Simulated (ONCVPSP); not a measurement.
**Pseudopotential generation for lutetium (Lu): ONCV, PW91, scalar-relativistic.**

ONCVPSP 4.0.1 was run on this input:

```
# ATOM AND REFERENCE CONFIGURATION
# atsym  z   nc   nv     iexc    psfile
  Lu 71.00    9    5  -109134      upf
#
#   n    l    f
    1    0    2.00
    2    0    2.00
    2    1    6.00
    3    0    2.00
    3    1    6.00
    3    2   10.00
    4    0    2.00
    4    1    6.00
    4    2   10.00
    4    3   14.00
    5    0    2.00
    5    1    6.00
    5    2    1.00
    6    0    2.00
#
# PSEUDOPOTENTIAL AND OPTIMIZATION
# lmax
    3
#
#   l,   rc,      ep,       ncon, nbas, qcut
    0    1.55    0.00    3    7   10.20
    1    1.95    0.00    4    8    8.60
    2    2.15    0.00    3    6    4.70
    3    0.65    0.00    3    8   25.10
#
# LOCAL POTENTIAL
# lloc, lpopt,  rc(5),   dvloc0
    4    5    0.65    6.00
#
# VANDERBILT-KLEINMAN-BYLANDER PROJECTORs
# l, nproj, debl
    0    2    1.90
    1    1    1.30
    2    3    2.60
    3    1    3.80
#
# MODEL CORE CHARGE
# icmod, fcfact, rcfact
    3    3.00    1.55
#
# LOG DERIVATIVE ANALYSIS
# epsh1, epsh2, depsh
   -4.00    5.00    0.02
#
# OUTPUT GRID
# rlmax, drl
    6.00    0.01
#
# TEST CONFIGURATIONS
# ncnf
    4
# nvcnf
#   n    l    f
    5
    4    3   14.00
    5    0    2.00
    5    1    6.00
    5    2    1.00
    6    0    1.00
#
    5
    4    3   14.00
    5    0    2.00
    5    1    6.00
    5    2    1.00
    6    0    0.00
#
    5
    4    3   14.00
    5    0    2.00
    5    1    6.00
    5    2    0.00
    6    0    0.00
#
    5
    4    3   14.00
    5    0    2.00
    5    1    6.00
    5    2    2.00
    6    0    1.00
#
```

Command:

```bash
oncvpsp.x < Lu.dat > Lu.out
```

The program printed (shortened: citation, most of the input echo, consistency checks and plot data are left out):

```
ONCVPSP  (Optimized Norm-Conservinng Vanderbilt PSeudopotential)
scalar-relativistic version 4.0.1

#   n    l    f        energy (Ha)
    1    0    2.00    -2.3244724E+03
    2    0    2.00    -3.9568131E+02
    2    1    6.00    -3.4808051E+02
    3    0    2.00    -8.9668956E+01
    3    1    6.00    -7.5387327E+01
    3    2   10.00    -5.8248102E+01
    4    0    2.00    -1.7849094E+01
    4    1    6.00    -1.3163488E+01
    4    2   10.00    -7.0541387E+00
    4    3   14.00    -3.5562236E-01
    5    0    2.00    -2.2458753E+00
    5    1    6.00    -1.1652717E+00
    5    2    1.00    -6.6112901E-02
    6    0    2.00    -1.7280818E-01

Reference configufation results
  iterations    40
  all-electron total energy (Ha)   -1.45648761D+04

Begin loop to  construct optimized pseudo wave functions
and semi-local pseudopoentials for all angular momenta

Calculating optimized projector #   1

 for l=   0

    Fraction of norm inside rc  0.843562
    Optimizing pswf for qcut=  10.21 a_B^-1,  ecut=  52.11 Ha
    Residual kinetic energy error=  1.28D-08 Ha
 ERROR pspot:  first pseudo wave function has node,          program will stop
 ERROR pspot: try changing psp parameters for this l
```

The run stopped because the optimised pseudo-wave of the first projector has a node, so the radial equation cannot be inverted for a potential.

The run took about 0.31 s on one core of a shared server CPU.
